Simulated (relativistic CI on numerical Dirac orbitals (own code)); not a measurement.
Level scheme of Cn24+

Calculated at this level of theory: Dirac-Coulomb-Breit CI, orbitals from a KLI potential per configuration, QED by a radiative potential, unscaled Slater integrals (own radial code, finite nucleus).

Configuration list (outside the closed core [Kr] 4d10 4f14 5p6 5d10): 5s²5f⁸6s², 5s²5f¹⁰, 5s²5f⁹6s, 5s²5f⁷6s²7s, 5s5f⁹6s², 5s5f¹⁰6s, 5f¹⁰6s². The list is cut by size and lacks configurations that can hold low levels.

The lowest level is 5s²5f⁸6s² ⁵G6, with 34 % of that term; Hund's rules for 5s²5f⁸6s² give ⁷F with J = 6, of which the calculation keeps J, while another term leads.

```tsv
No.	Configuration	Term	J	E (cm⁻¹)	%	Lifetime (s)
1	5s²5f⁸6s²	⁵G	6	0.0	34	
2	5s²5f⁸6s²	⁵D	4	7007.0	27	3.99e+04
3	5s²5f⁸6s²	³P	2	24428.6	24	1.55e+02
4	5s²5f⁸6s²	⁷F	5	38136.1	51	4.65e-04
5	5s²5f⁸6s²	⁵D	0	43658.8	32	4.96e+01
6	5s²5f⁸6s²	⁷F	3	44685.9	37	3.93e-04
7	5s²5f⁸6s²	⁷F	6	45946.5	32	2.96e-04
8	5s²5f⁸6s²	⁷F	1	54327.3	39	5.65e-04
9	5s²5f⁸6s²	³H	4	59016.2	22	3.07e-04
10	5s²5f⁸6s²	³M	10	64781.7	38	
11	5s²5f⁸6s²	³I	7	65366.0	25	7.28e-04
12	5s²5f⁸6s²	⁵H	5	72134.6	19	3.84e-04
13	5s²5f⁸6s²	³K	8	72703.5	31	1.77e-01
14	5s²5f⁸6s²	⁵K	9	76499.3	26	5.12e-02
15	5s²5f⁸6s²	⁵G	3	76523.4	19	4.99e-04
16	5s²5f⁸6s²	³H	5	79162.4	22	3.03e-04
17	5s²5f⁸6s²	³H	6	79291.7	26	3.82e-03
18	5s²5f⁸6s²	³F	2	81702.1	36	5.76e-04
19	5s²5f⁸6s²	⁷F	4	85298.0	43	1.75e-04
20	5s²5f⁸6s²	³I	7	85749.6	29	5.45e-03
21	5s²5f⁸6s²	⁷F	2	87433.1	27	2.62e-04
22	5s²5f⁸6s²	⁵D	3	92501.7	31	7.93e-04
23	5s²5f⁸6s²	⁵F	4	94605.3	24	6.31e-04
24	5s²5f⁸6s²	³H	6	94775.8	19	3.67e-04
25	5s²5f⁸6s²	³D	2	95219.3	16	3.89e-04
26	5s²5f⁸6s²	³H	4	97644.0	34	3.23e-03
27	5s²5f⁸6s²	³H	5	99901.7	25	2.63e-04
28	5s²5f⁸6s²	³K	8	99949.4	33	9.39e-03
29	5s²5f⁸6s²	⁷F	0	101126.8	46	1.24e-04
30	5s²5f⁸6s²	³H	6	102708.2	23	1.99e-04
31	5s²5f⁸6s²	³P	2	104490.8	43	2.34e-04
32	5s²5f⁸6s²	⁵F	1	105857.5	34	2.78e-04
33	5s²5f⁸6s²	³G	5	108887.6	27	3.46e-04
34	5s²5f⁸6s²	⁵H	7	110659.7	39	3.16e-04
35	5s²5f⁸6s²	³P	0	114322.4	41	4.63e-03
36	5s²5f⁸6s²	³I	7	114400.4	28	2.09e-03
37	5s²5f⁸6s²	⁵L	8	116550.0	45	4.27e-04
38	5s²5f⁸6s²	⁵L	10	116738.1	39	3.24e-04
39	5s²5f⁸6s²	⁵L	9	117127.0	50	3.72e-04
40	5s²5f⁸6s²	³F	3	117318.1	23	2.13e-04
41	5s²5f⁸6s²	⁵H	6	117581.8	33	3.62e-04
42	5s²5f⁸6s²	⁵I	4	119172.3	25	1.58e-04
43	5s²5f⁸6s²	³F	3	119469.5	27	2.95e-04
44	5s²5f⁸6s²	⁵G	4	123301.2	17	2.33e-04
45	5s²5f⁸6s²	⁵I	5	123930.6	21	1.73e-04
46	5s²5f⁸6s²	³D	1	124082.0	69	9.13e-04
47	5s²5f⁸6s²	⁵H	6	124932.6	20	3.79e-04
48	5s²5f⁸6s²	⁵H	3	128730.9	42	2.48e-04
49	5s²5f⁸6s²	³N	11	129132.0	52	1.25e-03
50	5s²5f⁸6s²	³O	12	129533.2	68	2.87e+01
51	5s²5f⁸6s²	³M	8	130336.6	26	2.62e-04
52	5s²5f⁸6s²	⁵G	6	130605.7	20	2.35e-04
53	5s²5f⁸6s²	⁵K	9	130789.4	39	2.64e-04
54	5s²5f⁸6s²	⁵G	2	132226.3	26	2.01e-04
55	5s²5f⁸6s²	⁵I	7	132956.9	35	3.44e-04
56	5s²5f⁸6s²	⁵G	3	133142.6	25	2.85e-04
57	5s²5f⁸6s²	⁵P	1	133639.3	36	2.00e-04
58	5s²5f⁸6s²	³F	4	133987.3	23	3.57e-04
59	5s²5f⁸6s²	³F	2	134153.8	34	7.67e-04
60	5s²5f⁸6s²	⁵I	5	134656.3	30	2.35e-04
61	5s²5f⁸6s²	³G	4	136024.1	30	3.64e-04
62	5s²5f⁸6s²	³M	10	138983.5	70	1.64e-03
63	5s²5f⁸6s²	⁵H	4	139659.7	29	1.86e-04
64	5s²5f⁸6s²	³H	5	139744.6	30	6.00e-04
65	5s²5f⁸6s²	³F	3	140244.1	19	5.15e-04
66	5s²5f⁸6s²	⁵H	7	140582.9	31	3.30e-04
67	5s²5f⁸6s²	⁵F	2	140686.6	23	2.27e-04
68	5s²5f⁸6s²	³P	1	141624.1	33	1.99e-04
69	5s²5f⁸6s²	³H	6	143543.5	17	2.94e-04
70	5s²5f⁸6s²	³K	8	144024.2	45	8.00e-04
```

Energies count from the lowest computed level; lifetimes are radiative, by E1, M1, E2, M2 decay to levels of this space only; some are left blank where a channel outside the calculation adds to the decay or the decay crosses a small, uncertain gap.

The mean weight of the leading LS term, summed over parents, in these 70 levels is 32 %, and that of the leading jj configuration (from the same eigenvectors) 76 %, so jj coupling describes them better and the LS labels are nominal.

At this charge energies of transitions that change n are usually good to better than 1 %, and those within a shell (Δn = 0) to a few per cent. Terms inside the open d or f shell come out 10 to 20 % too wide with unscaled integrals.

LS names give the leading component of a level, which can be under half, so a name can repeat, a term be missing and a line seem to break the LS rules.

Timing: the run behind this took 2.3 s on one thread (processor not recorded).
